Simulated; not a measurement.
C4H6F2O can be A, `F[C@@H]1CO[C@@H](F)C1`, or B, `F[C@H]1COC[C@@H]1F`.

Program: an electronic-structure code. Geometries: PBE0-D4/def2-TZVP. ΔE: electronic, gas phase. CBS: MP2 limit from def2 TZ/QZ plus the TZ coupled-cluster correction, frozen cores. DFT in def2-TZVPP. B3LYP here is the variant with VWN-RPA as its local correlation; programs differ in this.

Question: Which isomer does CCSD(T)/CBS put lower? Give the gap. (An estimate is asked.)

Answer: the program gave: A, by 45.2 kJ/mol.

Question: Give E(B) − E(A) in kJ/mol with r2SCAN-D4, HF/def2-TZVPP, PBE-D4, B3LYP, MP2/def2-TZVPP, CCSD(T)/def2-TZVPP, PBE0-D4. (An estimate is asked.)

Answer: the program gave: r2SCAN-D4 46.7, HF/def2-TZVPP 42.1, PBE-D4 46.5, B3LYP 44.3, MP2/def2-TZVPP 46.3, CCSD(T)/def2-TZVPP 44.6, PBE0-D4 46.0. None reverses the order clearly.

Question: Does the order hold for the free energy at 298.15 K (harmonic terms from PBE0-D4)? (Best estimate.)

Answer: The calculation gave: Yes: G(B) − G(A) = +45.4 kJ/mol. Modes under 60 cm⁻¹, often nearly free rotors, make the harmonic entropy too high.

Largest T1 diagnostic: 0.012.

Leaving LDA and LC-ωPBE aside and taking each functional with its dispersion term where it has one, the values, not all of them listed here, spread over 3.4 kJ/mol, from BHLYP-D4 to r2SCAN-D4. At CCSD(T), def2-SVP lies −3.7 kJ/mol from the extrapolated value and def2-TZVPP −0.6 kJ/mol.

Wall times of runs on species here (13 atoms): LC-wPBE/def2-TZVPP single point (2 runs), 3.5 to 4.1 s each; PBE0-D4/def2-TZVPP single point (2 runs), 4.2 to 4.6 s each; CCSD(T)/def2-SVP single point (2 runs), 15 s each; CCSD(T)/def2-TZVPP single point (2 runs), 12 min each. They ran on 4 threads of Intel Xeon Platinum 8259CL. The hosts were shared with other jobs. The program was a development build.
